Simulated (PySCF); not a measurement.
The vertical singlet excitations below were computed for one of the candidates. Computed with TDDFT PBE0/def2-SVPD, vertical, gas phase, core orbitals frozen in the response (PySCF). Geometries: GFN2-xTB, one conformer each.

```
state  ν̃ (cm⁻¹)       f  main configurations (H = HOMO, L = LUMO)
   S1      50110   0.043                                 H→L (94%)
   S2      52460   0.104                               H→L+1 (90%)
   S3      54210   0.015                               H-1→L (90%)
   S4      57240   0.010                               H→L+2 (93%)
   S5      58800  0.0032                H-1→L+1 (70%), H→L+3 (21%)
   S6      60540   0.121                H→L+3 (60%), H-1→L+1 (23%)
```

Question: Which candidate is it?
A. `CCCOC(=O)OC`
B. `C(CPCO)C(F)(F)F`
C. `COCOCC(C)=O`
D. `COC(F)(OC)OC`

Answer: B. Its S1 lies at 6.21 eV; the nearest of the others has S1 at 7.14 eV. S1 is HOMO→LUMO (94%). Löwdin shares by element: HOMO phosphorus 58%, carbon 23% or more, oxygen 6%; LUMO phosphorus 27%, oxygen 16%, carbon 16% or more, hydrogen 11% or more (atoms not listed hold the other 31%). At the same level the other candidates give, for their lowest levels:
- `CCCOC(=O)OC`: 7.14 eV (f 0.000); 7.88 eV (f 0.020); 8.15 eV (f 0.000); 8.35 eV (f 0.020); 8.53 eV (f 0.006); T1 6.66 eV; HOMO -8.47, LUMO 0.59 eV
- `COCOCC(C)=O`: 4.39 eV (f 0.000); 6.48 eV (f 0.011); 6.75 eV (f 0.009); 6.91 eV (f 0.028); 7.40 eV (f 0.004); T1 3.82 eV; HOMO -7.41, LUMO -0.73 eV
- `COC(F)(OC)OC`: 8.13 eV (f 0.012 summed over 2 states); 8.51 eV (f 0.022); 8.71 eV (f 0.004 summed over 2 states); 8.72 eV (f 0.020); T1 8.02 eV; HOMO -8.45, LUMO 0.80 eV
Triplets come from the Tamm–Dancoff approximation.

Without π bonds the low states may be Rydberg-like; a valence basis with one diffuse set may place them up to an eV too high.

Cost: 4 timed runs behind this (TDDFT PBE0/def2-SVPD; inputs of 17 to 18 atoms) took 49 s to 2 min of wall time each, on one thread of various Arm Neoverse and Intel Xeon processors (where recorded). Some hosts were shared with other jobs.
